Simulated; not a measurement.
Species: Am81+. Configuration: [Ne] 3s2 3p2.

Calculated with a radial shooting solver on a logarithmic mesh with Libxc functionals: Dirac Kohn-Sham, PBE, spin-unpolarised, spherical densities, point nucleus; open shells are shared between the two j in proportion to 2j + 1.

Energy parts (eV):
| part | energy |
|---|---|
| total | -583725.02 |
| kinetic | 776315.40 |
| electron-nucleus | -1396578.52 |
| Hartree | 42630.84 |
| exchange-correlation | -6092.74 |

Orbitals (lengths in bohr, moments of r in powers of bohr):
| orbital | occ. | eigenvalue (eV) | <r^2> | <r^4> |
|---|---|---|---|---|
| 1s1/2 | 2 | -133340.9 | 0.0002379 | 1.636e-07 |
| 2s1/2 | 2 | -31330.99 | 0.003414 | 0.00002078 |
| 2p1/2 | 2 | -30604.14 | 0.002331 | 0.00001170 |
| 2p3/2 | 4 | -25996.92 | 0.003433 | 0.00002288 |
| 3s1/2 | 2 | -12632.77 | 0.01971 | 0.0005780 |
| 3p1/2 | 0.666667 | -12371.36 | 0.01734 | 0.0004689 |
| 3p3/2 | 1.33333 | -11109.92 | 0.02183 | 0.0007245 |

The highest occupied level is 3p3/2 at -11109.9 eV. For comparison, the ionisation energy in NIST's Atomic Spectra Database is 12400 eV (theoretical). In exact Kohn-Sham theory the highest level is minus the ionisation energy; the functional's error, spin-orbit coupling or QED terms that a run lacks, the filling of open shells and the uncertainty of a tabulated value can all part the two. Summed over all electrons, <r^2> = 0.1058 bohr^2, which gives a Langevin (diamagnetic) susceptibility term of -0.0838 x 10^-6 cm^3/mol.

Beside tabulated values, note that spin-unpolarised runs miss the spin-polarisation part of the exchange energy of open shells.

The calculation behind this took 0.06 s of wall time on one thread (processor not recorded).
